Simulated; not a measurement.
Spin states of [Al(tBu)2]+ (C[C](C)(C)[Al+][C](C)(C)C). Each multiplicity (1, 3) was relaxed separately from this start (or a copy with other small noise):

```xyz
27

Al     0.0430     0.0369     0.0065
C     -0.5662     1.6418     1.0094
C     -2.0846     1.6313     1.2526
C      0.2238     1.7834     2.2920
C     -0.2372     2.8985     0.0131
H     -2.3853     2.5149     1.7689
H     -2.3281     0.7415     1.8655
H     -2.6035     1.5383     0.2929
H     -0.0132     0.9161     2.9164
H      1.2758     1.8438     2.1156
H     -0.0957     2.6988     2.8318
H      0.8217     2.9757    -0.1033
H     -0.7399     2.8364    -0.8960
H     -0.5086     3.8059     0.5961
C      0.5876    -1.6843    -0.9837
C     -0.6544    -2.1229    -1.8070
C      1.7647    -1.4092    -1.8704
C      0.9257    -2.7089     0.1199
H     -0.3756    -3.0601    -2.3194
H     -0.8781    -1.4234    -2.5723
H     -1.5078    -2.4045    -1.1999
H      1.5498    -0.6536    -2.6726
H      2.6360    -1.0437    -1.2547
H      2.1020    -2.2839    -2.4197
H      1.7609    -2.4462     0.7286
H      0.0819    -2.9746     0.7089
H      1.2054    -3.6482    -0.4192
```

Charge 1. Energies are electronic, without zero-point terms. Only these multiplicities were tried. The multiplicity alone is fixed; the spatial state is the one that the search reached.

Question: What spin state does PBE0/def2-SVP (unrestricted) prefer here?

Answer: Singlet < triplet. The singlet lies lowest; the triplet follows 32.1 kcal/mol above it.

```tsv
state	ΔE (kcal/mol)	<S²>	point group	bonding	Hessian
singlet	0.0	0.00	D3d	same bonds, linear	very flat minimum (lowest mode 14 cm⁻¹; its symmetry is not resolved)
triplet	32.1	2.02	C2	same bonds, bent, 112°	minimum
```

- singlet: distances Al1–C2 1.971 Å, Al1–C15 1.971 Å; angles at Al1 179°.
- triplet: distances Al1–C2 2.220 Å, Al1–C15 2.220 Å; angles at Al1 112°.
